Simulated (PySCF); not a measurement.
# Highest orbital energy against ionisation energy along the alkaline earths

Calculated with PySCF 2.14, no spin-orbit coupling. Each cell gives −ε(HOMO) / ΔSCF in eV; NIST values include spin-orbit coupling, (s) semi-empirical, (t) theoretical.

```
                             species              UHF              LDA              PBE             PBE0           r2SCAN  NIST (lowest levels)
 Be⁺ (aug-cc-pVDZ-DK, spin-free X2C)  18.095 / 18.094  14.308 / 18.177  14.503 / 18.432  15.493 / 18.404  14.605 / 18.135                18.211
 Mg⁺ (aug-cc-pVDZ-DK, spin-free X2C)  14.744 / 14.735  12.027 / 15.299  11.961 / 15.298  12.750 / 15.210  12.088 / 15.008                15.035
Ca⁺ (aug-cc-pVDZ-X2C, spin-free X2C)  11.366 / 11.349   9.538 / 12.098   9.384 / 11.987   9.975 / 11.884   9.436 / 11.684                11.872
Sr⁺ (aug-cc-pVDZ-X2C, spin-free X2C)  10.466 / 10.440   8.909 / 11.288   8.717 / 11.133   9.252 / 11.019   8.747 / 10.824                11.030
Ba⁺ (aug-cc-pVDZ-X2C, spin-free X2C)    9.394 / 9.364   8.102 / 10.245   7.904 / 10.076    8.376 / 9.961    7.940 / 9.768                10.004
Ra⁺ (aug-cc-pVDZ-X2C, spin-free X2C)    9.481 / 9.435   8.191 / 10.401   7.982 / 10.212   8.468 / 10.093    8.036 / 9.905                10.147
```

**Question.** How far is −ε(HOMO) from ΔSCF on average for each method, and why?

**Answer.** UHF 0.02 eV; LDA -2.74 eV; PBE -2.78 eV; PBE0 -2.04 eV; r2SCAN -2.41 eV. Hartree-Fock orbital energies lack relaxation and so exceed the ΔSCF value; semilocal functionals have convex E(N) from self-interaction, so their HOMO lies far too high; exact exchange moves hybrids part of the way back.

Run times: 15 of the runs behind this (PySCF) took 0.03 to 1.6 s of wall time each (median 0.12 s), on one thread of various Arm Neoverse and Intel Xeon processors. The hosts were shared with other jobs. Work shared with other runs, such as the integrals, isn't counted.
